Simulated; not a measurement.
C2H6OSSi can be A, `[SiH3]SC1CO1`, or B, `OC1(S)C[SiH2]1`.

Calculated with an electronic-structure code (gas phase, PBE0-D4/def2-TZVP geometries, no zero-point term in ΔE). CCSD(T)/CBS adds triple-zeta CCSD(T) − MP2 to the extrapolated MP2 energy (def2 sets, frozen cores). Functionals use def2-TZVPP. B3LYP here is the variant with VWN-RPA as its local correlation; programs differ in this. Each species was taken in one conformer, which may not be the lowest.

**Question.** Which is lower in electronic energy at CCSD(T)/CBS, and by how much? (An estimate is asked.)

**Answer.** The program gave: A, by 44.9 kJ/mol.

**Question.** Give E(B) − E(A) in kJ/mol with CCSD(T)/def2-TZVPP, HF/def2-TZVPP, PBE0-D4, MP2/def2-TZVPP, B3LYP, B3LYP-D4, r2SCAN-D4. (Best estimate.)

**Answer.** The program gave: CCSD(T)/def2-TZVPP 48.9, HF/def2-TZVPP 73.7, PBE0-D4 46.8, MP2/def2-TZVPP 47.6, B3LYP 53.5, B3LYP-D4 49.8, r2SCAN-D4 48.7. None reverses the order clearly.

Largest T1 diagnostic: 0.012.

The D4 term adds −3.7 kJ/mol with B3LYP and −1.8 kJ/mol with PBE0; it sums over pairs of atoms, weighted by their polarisabilities, and B3LYP, whose exchange is more repulsive, gets the larger term. In def2-TZVPP, CCSD(T) changes the Hartree–Fock value by −24.8 kJ/mol (the triples alone add −2.1 kJ/mol) and MP2 changes it by −26.1 kJ/mol.

Wall-clock times of runs on species here (11 atoms): PBE0-D4/def2-TZVPP single point (2 runs), 1.1 to 3.9 s each; r2SCAN-D4/def2-TZVPP single point (2 runs), 1.6 to 6.5 s each; PBE0-D4/def2-TZVP relaxation (2 runs), 16 to 43 s each; PBE0-D4/def2-TZVP vibrational analysis, 3.1 min. They ran on 4 threads of AMD EPYC 9R45 or Arm Neoverse V2. The hosts were shared, so the times are rough. The program was a development build.
